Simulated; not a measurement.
Relaxations of different proposals for one formula. Al(Et)3. Multiplicity 1 throughout.

Start A:

```xyz
22

Al    -0.2387    -0.1600     1.7367
C      1.4686    -0.1600     0.6699
C      1.3121    -0.2466    -0.8565
H      2.0852    -1.0089     1.0061
H      2.0736     0.7270     0.9103
H      0.8107     0.6401    -1.2410
H      0.7161    -1.1149    -1.1341
H      2.2808    -0.3276    -1.3517
C     -1.0924     1.3186     0.6698
C     -0.1535     2.4139     0.1383
H     -1.8489     1.7909     1.3184
H     -1.6665     0.9231    -0.1814
H      0.5518     2.0025    -0.5811
H      0.4204     2.8595     0.9501
H     -0.7137     3.2081    -0.3569
C     -1.0911    -1.6365     0.6714
C     -0.5520    -1.7578    -0.7659
H     -2.1826    -1.5073     0.6130
H     -0.9405    -2.6063     1.1694
H      0.5199    -1.9504    -0.7586
H     -0.7206    -0.8357    -1.3204
H     -1.0386    -2.5716    -1.3059
```
Charge 0, spin multiplicity 1.

The numbers are results of PBE0/def2-SVP, restricted, not measurements.

```tsv
	start	first stationary point	final structure	point group	ΔE (kcal/mol)
A	ligands placed rigidly round Al1: trigonal pyramidal	very flat minimum	same bonds, trigonal planar; against B: another conformation, C–Al–C–C torsions 5/24/57/122/157/174° against 6/8/11/168/172/174°	C1	0.3
B	reference geometry (rough xTB geometry)	minimum	same bonds, trigonal planar	C1	0.0
C	ligands placed rigidly round Al1: trigonal planar	very flat minimum	same bonds, trigonal planar; against B: another conformation, C–Al–C–C torsions 2/12/70/109/169/177° against 6/8/11/168/172/174°	C1	0.3
```

ΔE is the electronic energy of the final structure above the lowest one found. Bonds are judged by distance (1.2 times the sum of covalent radii, 1.32 for bridging hydrogen, 1.5 where pieces are held stiffly; atoms across a flat four-ring of two O, N, S or halogen bridges, and doubly bridged s-block atoms, are not joined). An optimiser finds the nearest stationary point, so a lower structure may exist.
